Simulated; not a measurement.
A set of 12 reactions (redistribution), with CCSD(T)/CBS values in kJ/mol:

| reaction | ΔE |
| --- | --- |
| `B[CH](C)[GeH3]` + `CC#C[SiH3]` → `[SiH3]C#[C][GeH3]` + `BC(C)C` | 18.0 |
| `C[CH2][Sn][OH]` + `[Cl][In]([Cl])[Br]` → `C[CH2][Sn][Cl]` + `[OH][In]([Cl])[Br]` | 9.5 |
| `C[SiH2]Cl` + `[NH]=[Ta]([NH2])([NH2])[NH2]` → `C[SiH2]N` + `[NH]=[Ta]([NH2])([NH2])[Cl]` | -43.9 |
| `O=C=[N][InH2]` + `[SiH3]B1CO1` → `[InH2][B]1CO1` + `O=C=N[SiH3]` | -14.0 |
| `O[SiH2]C([SiH3])Cl` + `O[SiH2][SiH2]F` → `O[SiH2][SiH2][SiH2]F` + `OC([SiH3])Cl` | 169.3 |
| `C[SiH2][SiH]1C=N1` + `[SiH3][SiH]1B[SiH2]1` → `C[SiH2][SiH]1B[SiH2]1` + `[SiH3][SiH]1C=N1` | 0.7 |
| `O[SiH](O)S` + `[OH][AlH][SiH3]` → `O[SiH]([SiH3])S` + `[OH][AlH][OH]` | -20.9 |
| `[OH][Al]([OH])[SiH3]` + `CNBCBr` → `[SiH3]BCBr` + `C[NH][Al]([OH])[OH]` | 75.5 |
| `[SiH3]B[SiH2]Cl` + `OB(S)Cl` → `[SiH3]BCl` + `OB(S)[SiH2]Cl` | -4.3 |
| `[OH][GeH]([OH])[SiH3]` + `O[SiH2][SiH2]Cl` → `[OH][GeH2][OH]` + `O[SiH2][SiH]([SiH3])Cl` | 4.5 |
| `C[SiH2][SiH]1C=N1` + `[SiH3]OP` → `[SiH3][SiH]1C=N1` + `C[SiH2]OP` | -9.6 |
| `B[SiH2]O` + `N#C[S][GeH3]` → `B[SiH2]SC#N` + `[OH][GeH3]` | 44.7 |

Gas-phase electronic energies from the program, PBE0-D4/def2-TZVP geometries. CCSD(T)/CBS adds triple-zeta CCSD(T) − MP2 to the extrapolated MP2 energy (def2 sets, frozen cores). This one scheme is used for every species. DFT in def2-TZVPP. B3LYP here is the variant with VWN-RPA as its local correlation; programs differ in this. Elements past krypton have def2 core potentials. For Br, Ge, In, Sn, Ta outer-core shells are correlated without core-valence functions, which leaves a few kJ/mol of doubt a bond. Scalar relativity is left out up to krypton. Each species was taken in one conformer, which may not be the lowest. Close contacts that the SMILES don't draw, and that count in the energies: Br···B 2.29 Å in `[SiH3]BCBr`; S···B 2.08 Å in `B[SiH2]SC#N`.

Give the mean, mean absolute and largest difference (level minus CCSD(T)/CBS, kJ/mol) for: r2SCAN-D4, PBE0-D4, ωB97X-V, B2PLYP, PBE, PBE0, B3LYP, HF/def2-TZVPP, MP2/def2-TZVPP, CCSD/def2-TZVPP, CCSD(T)/def2-TZVPP, MP2/def2-QZVPP, HF/CBS(def2), MP2/CBS(def2). (An estimate is asked.)

The program gave:
```
             level  mean  mean absolute  largest
         r2SCAN-D4  -1.4            4.1    -14.9
           PBE0-D4  -1.9            5.5    -22.7
           ωB97X-V   0.0            2.7    -11.0
            B2PLYP   0.1            2.7      6.4
               PBE  -2.7            7.8    -36.0
              PBE0  -1.3            5.6    -24.1
             B3LYP   0.8            4.4    -14.6
     HF/def2-TZVPP   6.2           11.8     60.9
    MP2/def2-TZVPP  -1.6            3.8     10.8
   CCSD/def2-TZVPP   0.9            3.1     10.9
CCSD(T)/def2-TZVPP  -0.4            1.6     -3.7
    MP2/def2-QZVPP  -1.4            4.2     13.6
      HF/CBS(def2)   6.2           11.9     61.4
     MP2/CBS(def2)  -1.3            4.4     14.5
```

The largest T1 diagnostic in the set is 0.018, for `[NH]=[Ta]([NH2])([NH2])[NH2]` (customary mark 0.02).

CCSD(T)/CBS is a level of theory with its own doubt, and the functionals carry their triple-zeta basis error, so these figures describe this set and don't rank the functionals.

Wall times of runs on species here (4 to 14 atoms): PBE0-D4/def2-TZVPP single point (46 runs), 0.4 to 8.5 s each on 2 to 4 threads, plus one NVIDIA H100 GPU for one of the runs; r2SCAN-D4/def2-TZVPP single point (46 runs), 0.75 to 11 s each on 2 to 4 threads, plus one NVIDIA H100 GPU for one of the runs; MP2/def2-QZVPP single point (41 runs), 3.8 to 57 s each on 2 to 4 threads, plus one NVIDIA H100 GPU for one of the runs; CCSD(T)/def2-QZVPP single point (5 runs), 5.5 to 29 s each on 2 to 4 threads, plus one NVIDIA H100 GPU for 3 of the runs; CCSD(T)/def2-TZVPP single point (46 runs), 2.2 s to 8.1 min each on 2 to 4 threads, plus one NVIDIA H100 GPU for 4 of the runs; PBE0-D4/def2-TZVP vibrational analysis (35 runs), 11 s to 5.3 min each on 2 to 4 threads, plus one NVIDIA H100 GPU for 2 of the runs. They ran on various AMD EPYC, Arm Neoverse and Intel Xeon processors (where recorded). Some hosts and some GPUs were shared, so the times are rough. The program was a development build.
